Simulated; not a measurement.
The numbers below are computed, except where a source is named.
Species: U IV. Configuration: [Rn] 5f3 (the NIST ground configuration).

Level of theory: scalar-relativistic Kohn-Sham, r2SCAN, spin-unpolarised, spherical densities, finite nucleus; meta-GGA in the generalised Kohn-Sham scheme; Fermi nuclear charge, rms radius 5.8571 fm (a radial shooting solver on a logarithmic mesh with Libxc functionals).

Energy parts (eV):
total: -760921.67
kinetic: 893689.31
electron-nucleus: -1923011.66
Hartree: 281230.38
exchange-correlation: -12829.69

Orbitals (lengths in bohr, moments of r in powers of bohr; <r^-3> diverges for s and p1/2; r(90%) holds 90 % of the orbital's charge):
[
 {"orbital": "1s", "occ.": "2", "eigenvalue (eV)": "-116073.6", "r(90%)": "0.0253", "<r^2>": "0.0002620", "<r^-3>": "-"},
 {"orbital": "2s", "occ.": "2", "eigenvalue (eV)": "-21759.10", "r(90%)": "0.0896", "<r^2>": "0.003912", "<r^-3>": "-"},
 {"orbital": "2p", "occ.": "6", "eigenvalue (eV)": "-18090.65", "r(90%)": "0.0874", "<r^2>": "0.003497", "<r^-3>": "47520"},
 {"orbital": "3s", "occ.": "2", "eigenvalue (eV)": "-5525.787", "r(90%)": "0.217", "<r^2>": "0.02502", "<r^-3>": "-"},
 {"orbital": "3p", "occ.": "6", "eigenvalue (eV)": "-4503.538", "r(90%)": "0.228", "<r^2>": "0.02684", "<r^-3>": "11550"},
 {"orbital": "3d", "occ.": "10", "eigenvalue (eV)": "-3611.737", "r(90%)": "0.214", "<r^2>": "0.02238", "<r^-3>": "1280"},
 {"orbital": "4s", "occ.": "2", "eigenvalue (eV)": "-1433.624", "r(90%)": "0.457", "<r^2>": "0.1156", "<r^-3>": "-"},
 {"orbital": "4p", "occ.": "6", "eigenvalue (eV)": "-1098.436", "r(90%)": "0.497", "<r^2>": "0.1347", "<r^-3>": "3034"},
 {"orbital": "4d", "occ.": "10", "eigenvalue (eV)": "-758.4255", "r(90%)": "0.529", "<r^2>": "0.1473", "<r^-3>": "306.8"},
 {"orbital": "4f", "occ.": "14", "eigenvalue (eV)": "-398.6220", "r(90%)": "0.549", "<r^2>": "0.1473", "<r^-3>": "68.33"},
 {"orbital": "5s", "occ.": "2", "eigenvalue (eV)": "-336.9621", "r(90%)": "0.944", "<r^2>": "0.5001", "<r^-3>": "-"},
 {"orbital": "5p", "occ.": "6", "eigenvalue (eV)": "-233.6699", "r(90%)": "1.07", "<r^2>": "0.6345", "<r^-3>": "708.1"},
 {"orbital": "5d", "occ.": "10", "eigenvalue (eV)": "-123.3693", "r(90%)": "1.29", "<r^2>": "0.8875", "<r^-3>": "58.62"},
 {"orbital": "5f", "occ.": "3", "eigenvalue (eV)": "-25.2007", "r(90%)": "2.25", "<r^2>": "2.400", "<r^-3>": "5.761"},
 {"orbital": "6s", "occ.": "2", "eigenvalue (eV)": "-71.4026", "r(90%)": "2.09", "<r^2>": "2.425", "<r^-3>": "-"},
 {"orbital": "6p", "occ.": "6", "eigenvalue (eV)": "-46.1313", "r(90%)": "2.54", "<r^2>": "3.543", "<r^-3>": "118.6"}
]

The highest occupied level is 5f at -25.201 eV. For comparison, the ionisation energy in NIST's Atomic Spectra Database is 37 eV (measured). In exact Kohn-Sham theory the highest level is minus the ionisation energy, but local and semilocal functionals leave it too shallow, through self-interaction and a potential that decays too fast; potentials with the right tail come closer.

Beside tabulated values, note that spin-unpolarised runs miss the spin-polarisation part of the exchange energy of open shells, and scalar-relativistic runs lack spin-orbit coupling.

The calculation behind this took 0.15 s on one thread (processor not recorded).
